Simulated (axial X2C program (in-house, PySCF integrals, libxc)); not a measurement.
# Worked dissociation energy of AtSe: PBE0, spin-free

All values were computed with an axial X2C code built on PySCF integrals. Spin-free means the one-electron spin-free X2C Hamiltonian. Basis: At dyall-cv3z [12s14p10d5f1g], Se dyall-cv3z [8s9p6d4f1g] (cores contracted in-house); Gaussian nuclei, density fitting, unrestricted open shells. Masses: At 209.987 u, Se 79.917 u.

Molecular state: M_S = 1/2, Λ = 1 (beyond evenly filled blocks: π+α, π+β, π-α).

| Quantity | Value |
| --- | --- |
| E(At) (2M_S = 1, M_L = 0) | -22873.661708 hartree |
| E(Se) (2M_S = 2, M_L = 0) | -2429.613081 hartree |
| E(AtSe) at Re | -25303.353338 hartree |
| ωe | 248.5 cm⁻¹ |
| ωexe | 0.525 cm⁻¹ |

(1) Work out De and D0.

Occupations by symmetry block were frozen at the best pattern of an incomplete PBE0 search. De is counted from the lowest determinant-based energies of the atoms at the same level, without counterpoise correction. The functionals have no current-density term, which raises determinants with orbital currents, atoms included. Spin–orbit coupling changes these values markedly for this molecule (Re by over 0.02 Å or De by over 0.25 eV), so the spin-free numbers are a model. Spin-free De lacks the spin–orbit lowering of the heavy p-block atom, a tenth of an eV or more for 4p and 5p, up to an eV for 6p and one to two eV for 7p atoms, less what an open-shell molecule gains itself.

Each atomic determinant is the lowest at this level and need not be a pure term. Totals compare only within one Hamiltonian and basis.

Results:

(1) De = -22873.661708 + (-2429.613081) − (-25303.353338) = 0.07855 hartree = 2.137 eV. The zero-point energy is ωe/2 − ωexe/4 = 124 cm⁻¹ = 0.015 eV, so D0 = 2.122 eV.

Timing: the run behind this (2 atoms in its input) needed 5.8 s (wall time) on one thread of Arm Neoverse V2. The host was shared with other jobs, which can slow a run.
